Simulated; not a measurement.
Reactions of C2H6ClInO (`CC[O][InH][Cl]`).

Isolated molecules relaxed with PBE0-D4/def2-TZVP; ΔE leaves out vibrations. CCSD(T)/CBS adds triple-zeta CCSD(T) − MP2 to the extrapolated MP2 energy (def2 sets, frozen cores). This one scheme is used for every species, atoms too. For atomizations the MP2-based limit and the directly extrapolated one differ by several kJ/mol either way, and by 10 to 25 for some Ge, Se and Sn compounds, so smaller differences from it don't rank the levels. Open shells (•) are unrestricted, without spin–orbit coupling. Spin–orbit coupling would lower the free atoms: a little for C, Cl, O; strongly for In. Elements past krypton have def2 core potentials. For In, Se outer-core shells are correlated without core-valence functions, so the limit isn't a true one: a few kJ/mol of doubt a bond, and 10 to 20 or more in all where bonds break to atoms. Scalar relativity is left out up to krypton. One conformer a species, not always the lowest.

**Question.** Order these by ΔE at CCSD(T)/CBS, lowest first. (An estimate is asked.)
A. `CC[O][InH][Cl]` + H₂ → `C[O][InH][Cl]` + CH₄
B. `CC[O][InH][Cl]` → 2 C• + Cl• + 6 H• + In• + O•
C. `CC[O][InH][Cl]` + H₂ → `CC[O][InH2]` + HCl
D. `CC[O][InH][Cl]` → `[Cl][InH]`• + `CC[O]`•
E. `CC[O][InH][Cl]` + H₂Se → `[Cl][InH][SeH]` + `CCO`
F. `CC[O][InH][Cl]` + NH₃ → `[NH2][InH][Cl]` + `CCO`
G. `CC[O][InH][Cl]` → `[CH2]` (triplet) + `C[O][InH][Cl]`
H. `CC[O][InH][Cl]` + CH₄ → `CC[O][InH][CH3]` + HCl

**Answer.** E (-18.5 kcal/mol), A (-12.2 kcal/mol), F (+5.1 kcal/mol), C (+27.4 kcal/mol), H (+35.2 kcal/mol), D (+83.6 kcal/mol), G (+108.1 kcal/mol), B (+907.9 kcal/mol).

Largest T1 diagnostic: 0.018, for `[Cl][InH]`•.

Wall-clock times of runs on species here (2 to 14 atoms): PBE0-D4/def2-TZVP relaxation (15 runs), 0.15 to 41 s each on 2 to 4 threads, plus one NVIDIA H100 GPU for one of the runs; PBE0-D4/def2-TZVP vibrational analysis (15 runs), 0.15 s to 5.3 min each on 2 to 4 threads, plus one NVIDIA H100 GPU for one of the runs. They ran on AMD EPYC 7R13 or Intel Xeon 6975P-C (where recorded). Some hosts and some GPUs were shared, so the times are rough. The program was a development build.
